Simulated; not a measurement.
Values are calculated unless marked as measured or tabulated.
Kinetic energies: the exact non-interacting value of the Kohn-Sham orbitals and orbital-free approximations, as 100 (|E| - |E exact|)/|E exact|, negative where the magnitude is too small. Species: Ac3+ [Rn]; K+ [Ar]; Ra [Rn] 7s2. Code: a radial shooting solver on a logarithmic mesh with Libxc functionals. Model: non-relativistic Kohn-Sham, r2SCAN, spin-polarised, spherical densities, point nucleus; meta-GGA in the generalised Kohn-Sham scheme. Every spin shell is full or empty, so the densities are truly spherical. Functionals are evaluated on that one density, not self-consistently.

functional,Ac3+,K+,Ra
exact (hartree),23720.6,599.114,23093.9
Thomas-Fermi,-4.44,-6.96,-4.46
von Weizsacker,-65.83,-42.43,-65.71
TF + vW,+29.73,+50.62,+29.84
TF + vW/9,-0.64,-0.56,-0.65
TF + vW/5,+2.39,+4.56,+2.40
LC94,+0.05,+0.16,+0.05
revAPBEK,+0.20,+0.60,+0.20
Perdew 92,-0.64,-0.55,-0.64
Thakkar,-0.79,-0.11,-0.78
Pearson,-0.78,-1.38,-0.79
LKT,+15.31,+28.60,+15.38
PG1,+11.93,+23.03,+11.98
DePristo-Kress,-0.18,+0.09,-0.18
Ernzerhof,-0.45,-0.01,-0.45

Time and hardware: 3 timed runs behind this took 0.13 to 0.32 s of wall time each, on one thread (processor not recorded).
